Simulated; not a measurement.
Pulling on the Ge1–F2 bond in ClFGeH2 (SMILES [F][GeH2][Cl]) (multiplicity 1 held, fragments rigid). Energies count from the point at 1.741 Å.
Geometry at that point (charge 0, multiplicity 1):
```xyz
5

Ge    -0.48722    -0.28782     0.04176
F     -1.17044     1.31355     0.03434
Cl     1.64415    -0.04137    -0.10759
H     -0.82641    -0.91125     1.39620
H     -0.99928    -0.99708    -1.21243
```

```json
[
 {"level": "R-HF/def2-SVP", "energy at R = 5.571 Å (eV)": "9.230", "cost": "-"},
 {"level": "U-HF/def2-SVP", "energy at R = 5.571 Å (eV)": "3.925", "cost": "-"},
 {"level": "R-MP2/def2-SVP", "energy at R = 5.571 Å (eV)": "6.683", "cost": "-"},
 {"level": "U-MP2/def2-SVP", "energy at R = 5.571 Å (eV)": "5.670", "cost": "-"},
 {"level": "R-SCS-MP2/def2-SVP", "energy at R = 5.571 Å (eV)": "6.287", "cost": "-"},
 {"level": "U-SCS-MP2/def2-SVP", "energy at R = 5.571 Å (eV)": "5.538", "cost": "-"},
 {"level": "U-CCSD/def2-SVP", "energy at R = 5.571 Å (eV)": "5.298", "cost": "-"},
 {"level": "R-CCSD(T)/def2-SVP", "energy at R = 5.571 Å (eV)": "-4.213", "cost": "-"},
 {"level": "U-CCSD(T)/def2-SVP", "energy at R = 5.571 Å (eV)": "5.350", "cost": "-"},
 {"level": "CASSCF(6,4)/def2-SVP", "energy at R = 5.571 Å (eV)": "4.599", "cost": "-"},
 {"level": "SC-NEVPT2 on CASSCF(6,4)/def2-SVP", "energy at R = 5.571 Å (eV)": "5.543", "cost": "×3"},
 {"level": "FIC-NEVPT4(SD) on CASSCF(6,4)/def2-SVP", "energy at R = 5.571 Å (eV)": "5.349", "cost": "×1"},
 {"level": "FIC-MRCISD on CASSCF(6,4)/def2-SVP", "energy at R = 5.571 Å (eV)": "5.244", "cost": "-"},
 {"level": "FIC-MRCISD+Q on CASSCF(6,4)/def2-SVP", "energy at R = 5.571 Å (eV)": "5.332", "cost": "×1"}
]
```

The rows run from -4.213 (R-CCSD(T)/def2-SVP) to 9.230 eV (R-HF/def2-SVP). The negative R-CCSD(T) value is a failure of the method and not the bond's true energy: on a closed-shell reference the triples correction blows up as the bond breaks, and the curve turns over and falls below its starting point. In def2-SVP the value moves U-HF 3.925, U-MP2 5.670, U-CCSD 5.298, U-CCSD(T) 5.350, a shift of 1.424 from U-HF to U-CCSD(T).

R- and RO- levels are restricted; in cc, def2 and unpolarised 6-31G sets they are followed outwards from rest. Unrestricted levels (U-) break spin symmetry where that is lower. Active spaces are followed from a long bond inwards. Curves can end on different states.

Correlated levels freeze the cores. Filled d and f shells under p-block atoms count as core.

Doubts at one or more of the structures used: a restricted determinant that unrestricted orbitals would lower (R-HF/def2-SVP, R-MP2/def2-SVP, R-SCS-MP2/def2-SVP, R-CCSD(T)/def2-SVP); a spin-contaminated determinant (U-HF/def2-SVP, U-MP2/def2-SVP, U-SCS-MP2/def2-SVP, U-CCSD/def2-SVP, U-CCSD(T)/def2-SVP); other coupled-cluster roots lie near (R-CCSD(T)/def2-SVP); T1 above 0.05 (R-CCSD(T)/def2-SVP); active orbitals that take no part (CASSCF(6,4)/def2-SVP, SC-NEVPT2 on CASSCF(6,4)/def2-SVP, FIC-NEVPT4(SD) on CASSCF(6,4)/def2-SVP, FIC-MRCISD on CASSCF(6,4)/def2-SVP, FIC-MRCISD+Q on CASSCF(6,4)/def2-SVP).

Codes used: the program with Gaussian orbitals. Values without a source in brackets are computed.

Costs are rough ratios of core time to FIC-NEVPT4(SD) on CASSCF(6,4)/def2-SVP (about 14 s over the structures, on one shared machine); a dash marks a level with no comparable run of its own.
